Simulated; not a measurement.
Species: Po74+. Configuration: [Ne].

Method: non-relativistic Kohn-Sham, exchange-only B88, spin-polarised, spherical densities, point nucleus; relativity is left out, which matters for an element this heavy; computed with a radial shooting solver on a logarithmic mesh with Libxc functionals.

Energy parts (Ry):
total: -26780.4574
kinetic: 26780.4574
electron-nucleus: -54973.0982
Hartree: 1694.3340
exchange: -282.1507

Orbitals (lengths in bohr, moments of r in powers of bohr; r(max) is where P^2 peaks):
orbital,occ.,eigenvalue (Ry),r(max),<r^2>
1s,2,-6616.988,0.01195,0.0004328
2s,2,-1514.108,0.06432,0.006472
2p,6,-1484.388,0.04977,0.004745

The highest occupied level is 2p at -20196 eV. Summed over all electrons, <r^2> = 0.04228 bohr^2, which gives a Langevin (diamagnetic) susceptibility term of -0.0335 x 10^-6 cm^3/mol.

Time and hardware: the calculation behind this took 0.08 s (wall time) on one thread (processor not recorded).
